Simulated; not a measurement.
PBE exchange is replaced step by step with exact exchange (0 % is PBE, 25 % PBE0; no dispersion term), basis def2-SVP. System: NiH2(SeMe2)2 (C₄H₁₄NiSe₂). Charge 0, multiplicity 1. Geometry: PBE-D4/def2-SVP, each spin state at its own.

Geometry of the singlet:

```csv
atom,x (Å),y (Å),z (Å)
Ni1,-0.776,-0.884,-0.293
H2,-2.084,-1.591,-0.572
H3,-1.290,-2.248,-0.700
Se4,1.384,-1.276,0.037
C5,2.499,0.224,-0.626
C6,2.018,-2.555,-1.335
H7,2.184,0.507,-1.648
H8,3.568,-0.066,-0.613
H9,2.337,1.076,0.061
H10,1.779,-2.173,-2.345
H11,3.107,-2.723,-1.225
H12,1.463,-3.495,-1.157
Se13,-1.430,1.224,-0.055
C14,-0.436,2.132,1.401
C15,-3.161,1.245,0.907
H16,-0.426,1.496,2.306
H17,-0.900,3.114,1.618
H18,0.600,2.283,1.042
H19,-3.070,0.691,1.859
H20,-3.483,2.289,1.088
H21,-3.884,0.728,0.249
```

In the singlet, H2 and H3 lie 1.04 Å apart (atoms count from 1), so these atoms are partly bonded to each other.

```tsv
exact exchange (%)	HOMO (eV)	LUMO (eV)	gap (eV)	triplet − singlet (kJ/mol)
10	-3.75	-0.08	3.67	110.2
15	-4.02	0.09	4.12	96.1
40	-5.51	0.95	6.46	4.4
```

Time and hardware: 6 timed runs behind this (inputs of 21 atoms) took 5.5 to 18 s of wall time each (median 8 s), on 4 threads of Intel Xeon Platinum 8488C. Launch command: `dft run in.yaml --threads 4 --pin off --events-out ev --progress --plain --max-ram 8704MiB`. The hosts were shared, so the times are rough. The program was a development build.
